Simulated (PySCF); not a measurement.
Compound: C7H15BO.
Structure used (PBE0-D3(BJ)/def2-SVP), in Å, numbered top down from 1:
```
atom  x, y, z in Å
C1    -1.483    2.504   -0.911
C2    -1.268    1.315    0.002
C3    -2.579    0.706    0.476
O4    -0.507    0.373   -0.729
C5     0.221   -0.555    0.014
B6     0.691   -1.865   -0.712
C7     2.051   -2.273   -0.056
C8     2.222   -1.319    1.137
C9     1.483   -0.042    0.733
H10   -0.517    2.934   -1.214
H11   -2.076    3.285   -0.413
H12   -2.015    2.186   -1.821
H13   -0.689    1.647    0.887
H14   -2.410   -0.176    1.113
H15   -3.182    0.390   -0.390
H16   -3.162    1.432    1.063
H17   -0.417   -1.036    0.808
H18    0.107   -2.427   -1.606
H19    2.772   -1.995   -0.858
H20    2.242   -3.337    0.147
H21    3.272   -1.132    1.412
H22    1.739   -1.756    2.028
H23    2.081    0.536    0.006
H24    1.279    0.623    1.587
```

Level of theory: PBE0-D3(BJ)/def2-SVP geometry optimisation, gas phase (PySCF).

Take the most abundant isotopes and a rigid rotor. The values belong to one conformer with, in the numbering `[CH3:1][CH:2]([CH3:3])[O:4][C@H:5]1[BH:6][CH2:7][CH2:8][CH2:9]1`, C1–C2–O4–C5 157°, C2–O4–C5–B6 161°, O4–C5–B6–C7 148°, C5–B6–C7–C8 8°, B6–C7–C8–C9 -29°, C7–C8–C9–C5 40°.

Task: What are A, B and C (cm⁻¹)?

Result: Ia = 138.76, Ib = 614.45, Ic = 635.26 u·Å²; 505379 MHz·u·Å²/I gives 3642, 822.5 and 795.6 MHz, that is A = 0.12149, B = 0.02744, C = 0.02654 cm⁻¹.

Task: What kind of rotor is it?

Result: A near-prolate asymmetric top; Ray's κ = -0.981.

Task: What does the inertial defect say?

Result: Not planar: Δ = Ic − Ia − Ib = -117.96 u·Å². For a rigid frame Δ = −2 Σ m c², so Σ m c² = 58.98 u·Å² lies off the ab plane: 20.47 from hydrogen and 38.51 from heavier atoms. The atom farthest from that plane is 1.86 Å away.

Task: Give the other two planar moments, Paa and Pbb, and the rms extents of the mass along the axes.

Result: Paa = Σ m a² = (Ib + Ic − Ia)/2 = 555.47 and Pbb = Σ m b² = (Ia + Ic − Ib)/2 = 79.78 u·Å². With the mass M = 126.12 u, the rms extents √(P/M) along a, b and c are 2.10, 0.80, 0.68 Å.

Task: Which types of transition are allowed, and where do some lines up to J = 2 fall?

Result: The dipole components are |μa| = 0.23 D, |μb| = 0.81 D, |μc| = 1.16 D. The squared components, which scale the intensities, stand as 0.04 : 0.48 : 1.00 (a : b : c). Some lines, for components of 0.1 D or more:

```json
{"type": "b", "branch": "R", "J(Ka,Kc)": "2(0,2) ← 1(1,1)", "MHz": "416", "lower level (cm⁻¹)": "0.148"}
{"type": "a", "branch": "R", "J(Ka,Kc)": "1(0,1) ← 0(0,0)", "MHz": "1618", "lower level (cm⁻¹)": "0.000"}
{"type": "c", "branch": "Q", "J(Ka,Kc)": "2(1,2) ← 2(0,2)", "MHz": "2793", "lower level (cm⁻¹)": "0.162"}
{"type": "c", "branch": "Q", "J(Ka,Kc)": "1(1,1) ← 1(0,1)", "MHz": "2820", "lower level (cm⁻¹)": "0.054"}
{"type": "b", "branch": "Q", "J(Ka,Kc)": "1(1,0) ← 1(0,1)", "MHz": "2847", "lower level (cm⁻¹)": "0.054"}
{"type": "b", "branch": "Q", "J(Ka,Kc)": "2(1,1) ← 2(0,2)", "MHz": "2874", "lower level (cm⁻¹)": "0.162"}
{"type": "a", "branch": "R", "J(Ka,Kc)": "2(1,2) ← 1(1,1)", "MHz": "3209", "lower level (cm⁻¹)": "0.148"}
{"type": "a", "branch": "R", "J(Ka,Kc)": "2(0,2) ← 1(0,1)", "MHz": "3236", "lower level (cm⁻¹)": "0.054"}
{"type": "a", "branch": "R", "J(Ka,Kc)": "2(1,1) ← 1(1,0)", "MHz": "3263", "lower level (cm⁻¹)": "0.149"}
{"type": "b", "branch": "R", "J(Ka,Kc)": "1(1,1) ← 0(0,0)", "MHz": "4438", "lower level (cm⁻¹)": "0.000"}
{"type": "c", "branch": "R", "J(Ka,Kc)": "1(1,0) ← 0(0,0)", "MHz": "4465", "lower level (cm⁻¹)": "0.000"}
{"type": "b", "branch": "R", "J(Ka,Kc)": "2(1,2) ← 1(0,1)", "MHz": "6029", "lower level (cm⁻¹)": "0.054"}
{"type": "c", "branch": "R", "J(Ka,Kc)": "2(1,1) ← 1(0,1)", "MHz": "6110", "lower level (cm⁻¹)": "0.054"}
{"type": "c", "branch": "Q", "J(Ka,Kc)": "2(2,1) ← 2(1,1)", "MHz": "8459", "lower level (cm⁻¹)": "0.258"}
{"type": "b", "branch": "Q", "J(Ka,Kc)": "2(2,0) ← 2(1,1)", "MHz": "8459", "lower level (cm⁻¹)": "0.258"}
{"type": "b", "branch": "Q", "J(Ka,Kc)": "2(2,1) ← 2(1,2)", "MHz": "8540", "lower level (cm⁻¹)": "0.255"}
{"type": "b", "branch": "R", "J(Ka,Kc)": "2(2,1) ← 1(1,0)", "MHz": "11722", "lower level (cm⁻¹)": "0.149"}
{"type": "c", "branch": "R", "J(Ka,Kc)": "2(2,0) ← 1(1,0)", "MHz": "11722", "lower level (cm⁻¹)": "0.149"}
{"type": "c", "branch": "R", "J(Ka,Kc)": "2(2,1) ← 1(1,1)", "MHz": "11749", "lower level (cm⁻¹)": "0.148"}
{"type": "b", "branch": "R", "J(Ka,Kc)": "2(2,0) ← 1(1,1)", "MHz": "11749", "lower level (cm⁻¹)": "0.148"}
```

Task: Estimate the classical rotational partition function at 200 K, 298.15 K and 500 K.

Result: Point group C1, symmetry number σ = 1; q = (√π/σ)·√((kT/h)³/(ABC)), k/h = 20836.6 MHz/K: 309000 at 200 K, 562000 at 298.15 K, 1220000 at 500 K.

Whether it is a minimum is left open (no frequencies). Zero-point vibration and centrifugal distortion are left out. A rigid rotor knows nothing of internal rotation, which can split or shift real lines. Quadrupole hyperfine structure (11B) is left out.

On an Arm Neoverse N1 with one thread, no GPU, shared host with 64 logical CPUs at a one-minute load of 62, this took 4.9 min and 0.94 GiB of memory at its peak. That covers the optimisation of the geometry.
